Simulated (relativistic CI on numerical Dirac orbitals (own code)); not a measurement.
**Forbidden transitions in Cn109+**

Method of calculation: Dirac-Coulomb-Breit CI, orbitals from a KLI potential per configuration, a model potential for QED, unscaled Slater integrals (own radial code, finite nucleus).

CI space (outside the closed core 1s2): 2s, 2p, 3s, 3p, 3d, 4s, 4p, 4d, 4f, 5s, 5p, 5d, 5f, 5g, 6s, 6p, 6d. Levels of other configurations are missing.

| λ vac (Å) | Lower | Upper | Type | A (s⁻¹) | log gf |
| --- | --- | --- | --- | --- | --- |
| 0.2588 | 2p 2P°_1/2 [2] | 5f 2F°_5/2 [20] | E2 | 5.12e+13 | -2.51 |
| 0.2810 | 2p 2P°_1/2 [2] | 4f 2F°_5/2 [13] | E2 | 7.12e+13 | -2.30 |
| 0.3413 | 2s 2S_1/2 [1] | 3d 2D_5/2 [8] | E2 | 2.35e+14 | -1.61 |
| 0.3416 | 2p 2P°_3/2 [3] | 5f 2F°_7/2 [23] | E2 | 6.34e+13 | -2.05 |
| 0.3807 | 2p 2P°_3/2 [3] | 4f 2F°_7/2 [15] | E2 | 9.36e+13 | -1.79 |
| 0.9765 | 3d 2D_3/2 [7] | 5g 2G_7/2 [22] | E2 | 1.82e+13 | -1.68 |
| 1.0330 | 3d 2D_5/2 [8] | 5g 2G_9/2 [24] | E2 | 1.93e+13 | -1.51 |

Terms are leading LS components. Brackets give the number of a level in order of energy, since labels repeat. The list gives strong lines, with weight on those to low levels. Levels whose partners in the same complex of configurations lie outside the list can be far off, and so can their lines. Rates are taken at the computed energies, electric ones in the length gauge.

At this charge energies of transitions that change n are usually good to better than 1 %, and those within a shell (Δn = 0) to a few per cent.

Time and hardware: the run behind this took 1.3 s (wall time) on one thread (processor not recorded).
